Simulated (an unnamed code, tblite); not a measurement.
Removing and adding an electron: Ru(fmdH)3 (C3H9N6Ru). The state is a doublet with charge 0. Geometry: PBE0-D4/def2-SVP. The unnamed code, gas phase; energy differences of separate SCF runs; the oxidised species is a triplet (the singlet lies 0.20 eV higher at PBE0-D4/def2-TZVP); the reduced species is a singlet (the triplet lies 1.92 eV higher at PBE0-D4/def2-TZVP).

```xyz
19

Ru   -0.0005    0.0006    0.0000
N    -1.3319   -1.5506    0.3390
C    -2.0842   -0.8286    1.1419
N    -1.5960    0.3875    1.2643
H    -1.6594   -2.4344   -0.0278
H    -2.9991   -1.1931    1.6442
H    -1.9234    1.0101    1.9909
N     1.1901   -0.6496   -1.5662
C     0.2946   -0.3325   -2.4770
N    -0.7766    0.1835   -1.9126
H     2.1435   -0.8663   -1.8253
H     0.4244   -0.4786   -3.5651
H    -1.6373    0.2947   -2.4319
N     1.2481    0.0045    1.6537
C     1.7898    1.1608    1.3349
N     1.2647    1.6266    0.2217
H     1.3802   -0.3977    2.5722
H     2.5771    1.6698    1.9208
H     1.6959    2.3931   -0.2777
```

In the def2 sets Ru takes a core potential; there is no spin–orbit coupling. The xTB rows come from tblite. HOMO above LUMO, or a gap near zero within one spin, warns that the state may not be the lowest or that an electron is smeared out. The order of the spin states hangs on the level: the singlet lies 0.08 eV below the triplet at PBE-D4/def2-TZVP, but 0.15 eV above it at r2SCAN-D4/def2-TZVP. The singlet is doubtful at r2SCAN-D4/def2-TZVP (restricted singlet with a triplet 0.15 eV lower at the same geometry).

```json
{"level": "GFN1-xTB", "−HOMO (eV)": "–", "vertical IE (eV)": "12.36", "−LUMO (eV)": "–", "vertical EA (eV)": "6.41", "HOMO–LUMO gap (eV)": "–", "IE − EA (eV)": "5.95", "remarks": "–"}
{"level": "GFN2-xTB", "−HOMO (eV)": "–", "vertical IE (eV)": "11.63", "−LUMO (eV)": "–", "vertical EA (eV)": "5.35", "HOMO–LUMO gap (eV)": "–", "IE − EA (eV)": "6.28", "remarks": "–"}
{"level": "PBE-D4/def2-TZVP", "−HOMO (eV)": "3.72", "vertical IE (eV)": "6.48", "−LUMO (eV)": "2.73", "vertical EA (eV)": "0.16", "HOMO–LUMO gap (eV)": "0.99", "IE − EA (eV)": "6.32", "remarks": "HOMO above zero (-1 singlet), gap within one spin near zero (+1 triplet)"}
{"level": "r2SCAN-D4/def2-TZVP", "−HOMO (eV)": "3.88", "vertical IE (eV)": "6.46", "−LUMO (eV)": "2.43", "vertical EA (eV)": "0.02", "HOMO–LUMO gap (eV)": "1.46", "IE − EA (eV)": "6.44", "remarks": "HOMO above zero (-1 singlet)"}
{"level": "PBE0-D4/def2-TZVP", "−HOMO (eV)": "5.23", "vertical IE (eV)": "6.73", "−LUMO (eV)": "1.38", "vertical EA (eV)": "0.06", "HOMO–LUMO gap (eV)": "3.85", "IE − EA (eV)": "6.67", "remarks": "HOMO above zero (-1 singlet)"}
```

   A HOMO above zero means that the electron is unbound at that level or that self-interaction error raises the level; the energy of removing that electron tells which. HOMO and LUMO are the levels of the spin that leaves or enters (xTB has no such levels and no spin-polarisation term). Other spin states of the ions may lie lower, which would lower the ionisation energy or raise the affinity. Raw xTB energy differences between charge states are shifted by several eV; the methods need an empirical correction for them. Sets without diffuse functions give affinities that are too small.

Wall-clock times with 19 atoms in the input: PBE-D4/def2-TZVP single point in the unnamed code (3 runs), 7 to 35 s each on 4 threads; r2SCAN-D4/def2-TZVP single point in the unnamed code (3 runs), 13 to 79 s each on 4 threads; PBE0-D4/def2-TZVP single point in the unnamed code (3 runs), 13 s to 2.4 min each on 4 threads. They ran on Arm Neoverse V1. Each time covers all that its run computed. The hosts were shared, and the unnamed code was a development build.
